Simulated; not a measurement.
Results at the PBE0-D4/def2-TZVP geometry: LUMO energy (PBE/def2-TZVPP) -2.45 eV; HOMO–LUMO gap (B3LYP/def2-TZVPP) 4.80 eV; LUMO energy (B3LYP/def2-TZVPP) -1.88 eV.

Each molecule was computed in one conformer, which needn't be the lowest.

Problem. Which molecule gave them?
A. `[CH3][AlH][O]C[SiH3]`
B. `CO[SiH2][AlH][CH3]`
C. `[NH2][GeH2][CH2]Cl`
D. `CB[Se][AlH][SH]`

Solution. B. The others give `CB[Se][AlH][SH]`: -2.57, 5.37, -1.85; `[CH3][AlH][O]C[SiH3]`: -1.37, 6.50, -0.81; `[NH2][GeH2][CH2]Cl`: -0.61, 7.18, 0.10.

B3LYP here is the variant with VWN-RPA as its local correlation; programs differ in this.

Wall times of runs on species here: PBE0-D4/def2-TZVP relaxation (4 runs), 25 to 81 s each. They ran on 4 threads of Arm Neoverse V1. Shared hosts; development build.
